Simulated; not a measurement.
Reaction (formal exchange of groups at a Ge–Ge bond): `[GeH3][GeH3]` + `C[CH2][Zn][CH3]` → `[CH3][Zn][CH2][CH2][GeH3]` + GeH₄

Program: an electronic-structure code. Geometries: PBE0-D4/def2-TZVP. ΔE: electronic, gas phase. CCSD(T)/CBS adds triple-zeta CCSD(T) − MP2 to the extrapolated MP2 energy (def2 sets, frozen cores). Functionals use def2-TZVPP. For Ge outer-core shells are correlated without core-valence functions, which leaves a few kJ/mol of doubt a bond. Scalar relativity is left out up to krypton. Each species was taken in one conformer, which may not be the lowest.

```json
{"level": "LDA (SPW92)", "ΔE (kJ/mol)": "46.7", "difference from CCSD(T)/CBS": "3.1"}
{"level": "PBE-D4", "ΔE (kJ/mol)": "52.0", "difference from CCSD(T)/CBS": "8.4"}
{"level": "r2SCAN-D4", "ΔE (kJ/mol)": "49.7", "difference from CCSD(T)/CBS": "6.1"}
{"level": "PBE0-D4", "ΔE (kJ/mol)": "51.5", "difference from CCSD(T)/CBS": "7.9"}
{"level": "r2SCANh-D4", "ΔE (kJ/mol)": "50.0", "difference from CCSD(T)/CBS": "6.4"}
{"level": "B2PLYP", "ΔE (kJ/mol)": "50.9", "difference from CCSD(T)/CBS": "7.3"}
{"level": "PBE", "ΔE (kJ/mol)": "56.5", "difference from CCSD(T)/CBS": "12.9"}
{"level": "r2SCAN", "ΔE (kJ/mol)": "51.1", "difference from CCSD(T)/CBS": "7.5"}
{"level": "r2SCAN0", "ΔE (kJ/mol)": "52.0", "difference from CCSD(T)/CBS": "8.4"}
{"level": "CCSD(T)/def2-TZVPP", "ΔE (kJ/mol)": "42.9", "difference from CCSD(T)/CBS": "-0.7"}
{"level": "CCSD(T)/CBS", "ΔE (kJ/mol)": "43.6", "difference from CCSD(T)/CBS": "0"}
```

Largest T1 diagnostic among the species: 0.013.

From BLYP to BHLYP (50 % exact exchange), in def2-TZVPP and without D4, ΔE moves by −4.4 kJ/mol. Leaving LDA and LC-ωPBE aside and taking each functional with its dispersion term where it has one, the values, not all of them listed here, spread over 9.1 kJ/mol, from B97M-V to PBE-D4. LDA lies −9.8 kJ/mol from PBE without D4.

CCSD(T)/CBS has its own doubt, a few kJ/mol and more with outer-core shells, so smaller differences from it don't rank the levels.

Wall-clock times of runs on species here (5 to 15 atoms): CCSD(T)/def2-TZVPP single point (2 runs), 1.9 to 2.8 s each on 2 threads, plus one NVIDIA H100 GPU for one of the runs; PBE0-D4/def2-TZVP vibrational analysis (4 runs), 17 s to 3.3 min each on 2 threads, plus one NVIDIA H100 GPU for 2 of the runs. The processor was AMD EPYC 7R13 (where recorded). Some hosts and some GPUs were shared with other jobs. The program was a development build.
